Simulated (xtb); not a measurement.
xtb input (GFN-FF):

```bash
xtb mol.xyz --gfnff --opt tight --chrg 0 --uhf 0
```
mol.xyz:
```
5

F      0.49065338     0.33242826    -1.27118149
H      0.09685260     0.12889191    -0.43710122
O     -0.50155706    -0.26962010     1.09288252
H     -0.39575297    -1.19933885     1.32351234
H     -0.10452356     0.23555345     1.81116217
```

Output:

```
           -------------------------------------------------
          |                Calculation Setup                |
           -------------------------------------------------

molecular fragmentation (1/2 indicates fragments):
11222
# atoms in fragment 1/2:     2     3
 fragment masses (1/2) :       20.01       18.02
CMA distance (Bohr)    :   4.968
constraining FC (au)   :  0.0500

          ==================== Thresholds ====================
          CN  :   150.00000
          rep :   500.00000
          disp:  2500.00000
          HB1 :   250.00000
          HB2 :   450.00000

          Pauling EN used:
          Z : 1  EN :  2.20
          Z : 8  EN :  3.44
          Z : 9  EN :  3.98
          electric field strengths (au): 0.000

           -------------------------------------------------
          |           Force Field Initialization            |
           -------------------------------------------------

          distances ...
          ----------------------------------------
          generating topology and atomic info file ...
          pair mat ...
          computing topology distances matrix with Floyd-Warshall algo ...
          making topology EEQ charges ...
          #fragments for EEQ constrain: 2
          ----------------------------------------
          generating topology and atomic info file ...
          pair mat ...
          computing topology distances matrix with Floyd-Warshall algo ...
          making topology EEQ charges ...
          rings ...
          # BATM   0
          # H in HB   3

  atom   neighbors  erfCN metchar sp-hybrid imet pi  qest     coordinates
    1  F       1    0.98   0.00         0    0    0  -0.322    0.927201    0.628198   -2.402185
    2  H       1    0.98   0.00         0    0    0   0.322    0.183025    0.243570   -0.826002
    3  O       2    1.92   0.00         3    0    0  -0.571   -0.947805   -0.509508    2.065249
    4  H       1    0.97   0.00         0    0    0   0.285   -0.747865   -2.266422    2.501076
    5  H       1    0.97   0.00         0    0    0   0.285   -0.197521    0.445132    3.422600

          #atoms :   5
          #bonds :   3
          #angl  :   1
          #tors  :   0
          #nmol  :   2
          #optfrag :   2
           -------------------------------------------------
          |                   G F N - F F                   |
          |          A general generic force-field          |
[...]
------------------------------------------------------------------------
 total energy gain   :        -0.0000591 Eh       -0.0371 kcal/mol
 total RMSD          :         0.0209293 a0        0.0111 Å
 total power (kW/mol):        -0.0310447 (step) -149.9139 (real)
------------------------------------------------------------------------

 ANCopt (total)                0 d,  0 h,  0 min,  0.001 sec
 optimizer setup                ...        0 min,  0.000 sec ( 11.293%)
 model hessian                  ...        0 min,  0.000 sec ( 10.939%)
 ANC generation                 ...        0 min,  0.000 sec ( 11.640%)
 coordinate transformation      ...        0 min,  0.000 sec (  2.731%)
 single point calculation       ...        0 min,  0.000 sec ( 15.517%)
 optimization log               ...        0 min,  0.000 sec ( 10.511%)
 hessian update                 ...        0 min,  0.000 sec (  0.990%)
 rational function              ...        0 min,  0.000 sec ( 18.259%)

================
 final structure:
================
5
 xtb: 6.7.1
F            0.50423415749899        0.32778428563676       -1.26562733416756
H            0.08114086220255        0.13467928978773       -0.44474717544986
O           -0.50106132703742       -0.27015906962270        1.09417236114179
H           -0.39582210512692       -1.20401009386594        1.32242850039580
H           -0.10281919753719        0.23962025806416        1.81304796807983

 Bond Distances (Angstroems)
 ---------------------------
F1-H2=0.9435         H2-F1=0.9435         O3-H4=0.9671         O3-H5=0.9671         H4-O3=0.9671         H5-O3=0.9671
 O  H  Rav=0.9671 sigma=0.0000  Rmin=0.9671  Rmax=0.9671     2
 F  H  Rav=0.9435 sigma=0.0000  Rmin=0.9435  Rmax=0.9435     1

 selected bond angles (degree)
 --------------------
H5-O3-H4=106.78

 selected dihedral angles (degree)
 ---------------------------------

 CMA Distance (Angstroems)
 ---------------------------
R(CMA):  2.6290
           -------------------------------------------------
          |                Final Singlepoint                |
           -------------------------------------------------
         :::::::::::::::::::::::::::::::::::::::::::::::::::::
         ::                     SUMMARY                     ::
         :::::::::::::::::::::::::::::::::::::::::::::::::::::
         :: total energy              -0.495488082641 Eh    ::
         :: gradient norm              0.008235891686 Eh/a0 ::
         ::.................................................::
         :: bond energy               -0.409237275358 Eh    ::
         :: angle energy               0.001008151039 Eh    ::
         :: torsion energy             0.000000000000 Eh    ::
         :: repulsion energy           0.049657883392 Eh    ::
         :: electrostat energy        -0.132109632532 Eh    ::
         :: dispersion energy         -0.000462623067 Eh    ::
         :: HB energy                 -0.004344586115 Eh    ::
         :: XB energy                  0.000000000000 Eh    ::
         :: bonded atm energy          0.000000000000 Eh    ::
         :: external energy            0.000000000000 Eh    ::
         :: add. restraining           0.000000000000 Eh    ::
         :: total charge               0.000000000000 e     ::
         :::::::::::::::::::::::::::::::::::::::::::::::::::::

           -------------------------------------------------
          |                Property Printout                |
           -------------------------------------------------

molecular dipole:
                 x           y           z       tot (Debye)
 q only:       -0.030      -0.422       1.261       3.380
           -------------------------------------------------
          |                Geometry Summary                 |
           -------------------------------------------------

      molecular mass/u    :       38.0216303
   center of mass at/Å    :        0.0300394       0.0281075      -0.1006452
  moments of inertia/u·Å² :        0.1551934E+01   0.6696626E+02   0.6784410E+02
rotational constants/cm⁻¹ :        0.1086234E+02   0.2517332E+00   0.2484760E+00

 * 3 selected distances

     #   Z          #   Z                                           value/Å
     1   9 F        2   1 H                                       0.9434733 (min)
     3   8 O        4   1 H                                       0.9670853
     3   8 O        5   1 H                                       0.9670853 (max)

 * 2 distinct bonds (by element types)

   Z      Z             #   av. dist./Å        max./Å        min./Å
   1 H    8 O           2     0.9670853     0.9670853     0.9670853
   1 H    9 F           1     0.9434733     0.9434733     0.9434733

optimized geometry written to: xtbopt.xyz

           -------------------------------------------------
          | TOTAL ENERGY               -0.495488082641 Eh   |
          | GRADIENT NORM               0.008235891686 Eh/α |
           -------------------------------------------------
########################################################################
[WARNING] Runtime exception occurred
-1- gfnff_setup: Could not read topology file.
########################################################################

------------------------------------------------------------------------
------------------------------------------------------------------------
 total:
Note: The following floating-point exceptions are signalling: IEEE_UNDERFLOW_FLAG IEEE_DENORMAL
normal termination of xtb
 SCF:
 ANC optimizer:
```
